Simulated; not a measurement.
`[CH3][Sn]([OH])([F])[Cl]` → `CCl` + `[OH][Sn][F]` at 400 K and 1 bar (stannylene formation by 1,1-elimination).

Calculated with an electronic-structure code (gas phase, PBE0-D4/def2-TZVP geometries, no zero-point term in ΔE). CCSD(T)/CBS is the MP2 limit (def2-TZVPP, def2-QZVPP) plus CCSD(T) − MP2 in def2-TZVPP, frozen cores. This one scheme is used for every species. def2 core potentials past Kr. For Sn outer-core shells are correlated without core-valence functions, which leaves a few kJ/mol of doubt a bond. One conformer a species, not always the lowest.

```json
{"species": "`[CH3][Sn]([OH])([F])[Cl]`", "CCSD(T)/CBS energy (Eh)": "-889.34819", "H − E (kJ/mol)": "175.8", "S (J/(mol·K))": "434.9"}
{"species": "`CCl`", "CCSD(T)/CBS energy (Eh)": "-499.63220", "H − E (kJ/mol)": "114.2", "S (J/(mol·K))": "247.0"}
{"species": "`[OH][Sn][F]`", "CCSD(T)/CBS energy (Eh)": "-389.66871", "H − E (kJ/mol)": "57.9", "S (J/(mol·K))": "310.9"}
```

H − E and S are ideal-gas, rigid-rotor, harmonic terms from PBE0-D4/def2-TZVP, for one conformer and one mirror image of each species. 1 Eh = 2625.50 kJ/mol, R = 8.31446 J/(mol·K).

By hand: ΔE, ΔH, ΔS and ΔG.

ΔE = (-499.63220) + (-389.66871) − (-889.34819) = 0.04728 Eh = 124.1 kJ/mol. Δ(H − E) = 114.2 + 57.9 − 175.8 = -3.7, so ΔH = 120.4 kJ/mol. ΔS = 247.0 + 310.9 − 434.9 = 123.0 J/(mol·K). ΔG = 120.4 − 400 × (123.0)/1000 = 71.2 kJ/mol.

By hand: the equilibrium constant, and the temperature at which ΔG would vanish if ΔH and ΔS stayed fixed.

log₁₀ K = −ΔG/(RT ln 10) = -9.3. ΔG = 0 at ΔH/ΔS = 979 K.

The number of gas molecules changes by +1, which sets the sign of ΔS. A doubt of 5 kJ/mol in ΔE shifts log₁₀ K by 0.7 here. Other conformers and mirror images would add mixing entropy, several J/(mol·K) or more a flexible species. Modes under 60 cm⁻¹, often nearly free rotors, make the harmonic entropy too high. These are equilibria of isolated gas molecules and say nothing of rates. Largest T1 diagnostic: 0.018 (customary marks: 0.02 for closed shells, 0.045 for open ones).

Wall times of runs on species here (4 to 9 atoms): PBE0-D4/def2-TZVPP single point (3 runs), 0.7 to 2.8 s each on 2 to 4 threads; PBE0-D4/def2-TZVP relaxation (3 runs), 6 s to 1.7 min each on 2 to 4 threads; CCSD(T)/def2-TZVPP single point (3 runs), 3 s to 3.9 min each on 2 to 4 threads; PBE0-D4/def2-TZVP vibrational analysis (3 runs), 15 s to 2.2 min each on 2 to 4 threads; MP2/def2-QZVPP single point, 17 s on 4 threads; CCSD(T)/def2-QZVPP single point (2 runs), 28 to 86 s each on 2 to 4 threads. The processor was Arm Neoverse V2 (where recorded). Some hosts were shared, and the program was a development build.
